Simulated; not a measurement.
The numbers below are computed, except where a source is named.
The einsteinium ion Es1.5+, configuration [Rn] 5f10 7s1.5 (fractional occupations, a model configuration). Level of theory: Dirac Kohn-Sham, PBE, spin-unpolarised, spherical densities, finite nucleus; open shells are shared between the two j in proportion to 2j + 1; Fermi nuclear charge, rms radius 5.85 fm (estimated from 0.836 A^(1/3) + 0.57 fm) (a radial shooting solver on a logarithmic mesh with Libxc functionals).

Unscreened Slater integrals over Kohn-Sham orbitals (eV). Large and small components are both included.

| integral | value |
|---|---|
| F0(7s1/2,7s1/2) | 7.5542 |
| F0(7s1/2,5f7/2) | 9.5215 |
| G3(7s1/2,5f7/2) | 0.56053 |
| F0(7s1/2,5f5/2) | 9.5473 |
| G3(7s1/2,5f5/2) | 0.52644 |
| F0(7s1/2,6p3/2) | 9.1249 |
| G1(7s1/2,6p3/2) | 1.2166 |
| F0(5f7/2,5f7/2) | 22.188 |
| F2(5f7/2,5f7/2) | 10.935 |
| F4(5f7/2,5f7/2) | 7.1187 |
| F6(5f7/2,5f7/2) | 5.2200 |
| F0(5f7/2,5f5/2) | 22.519 |
| F2(5f7/2,5f5/2) | 11.110 |
| F4(5f7/2,5f5/2) | 7.2381 |
| G2(5f7/2,5f5/2) | 11.092 |
| G4(5f7/2,5f5/2) | 7.2285 |
| G6(5f7/2,5f5/2) | 5.3033 |
| F0(5f7/2,6p3/2) | 16.900 |
| F2(5f7/2,6p3/2) | 7.1857 |
| G2(5f7/2,6p3/2) | 4.4817 |
| G4(5f7/2,6p3/2) | 3.3278 |
| F0(5f5/2,5f5/2) | 22.863 |
| F2(5f5/2,5f5/2) | 11.302 |
| F4(5f5/2,5f5/2) | 7.3714 |
| F0(5f5/2,6p3/2) | 17.032 |
| F2(5f5/2,6p3/2) | 7.1096 |
| G2(5f5/2,6p3/2) | 4.2700 |
| G4(5f5/2,6p3/2) | 3.1961 |
| F0(6p3/2,6p3/2) | 14.748 |
| F2(6p3/2,6p3/2) | 8.0522 |

Cost: the calculation behind this needed 0.22 s (wall time) on one thread (processor not recorded).
